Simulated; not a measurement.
Coupled-cluster diagnostics for the cluster Ta4Si3 (the lowest singlet isomer of a short search).

Geometry of the singlet (PBE-D4/def2-SVP):

```xyz
7

Ta    1.5812   -0.4130   -0.8941
Ta   -0.7001    0.4025   -1.7830
Ta   -0.1577   -0.7007    1.5232
Ta   -0.4973   -1.8978   -0.6270
Si   -2.1512    0.1071    0.2833
Si    0.0739    1.7443    0.1272
Si    1.8512    0.7576    1.3705
```

In the def2 sets Ta takes a core potential; there is no spin–orbit coupling. Correlated methods freeze 15 core orbitals; core or outer-core shells of Ta are correlated, in sets that lack core-valence functions. At PBE0-D4/def2-TZVP a triplet of charge 0 lies 0.12 eV below the restricted singlet, each at its own geometry. The structure comes from a short search, and lower isomers may exist.

Problem. Estimate the CCSD(T) correlation energy, the shares of MP2 and (T), T1 and the reference's ⟨S²⟩ for: charge 0, singlet, own geometry in def2-SVP; and the rough time on 4 threads of Arm Neoverse V2 on a shared host.

Solution. 
| state | basis | correlation (eV) | MP2 share (%) | (T) share (%) | T1 | ⟨S²⟩ (pure) | wall time | remarks |
| --- | --- | --- | --- | --- | --- | --- | --- | --- |
| charge 0, singlet, own geometry | def2-SVP | -45.827 | 111.4 | 9.7 | 0.050 | 0.00 (0.00) | 4.1 min | large T1 (0.050), restricted SCF unstable |
Customary marks for T1 are 0.02 (closed shells), 0.045 (open shells) and about 0.05 (3d metals). T1 exceeds 0.02 in 1 of 1 rows and 0.045 in 1; the higher it lies, the less the single-reference result can be trusted.
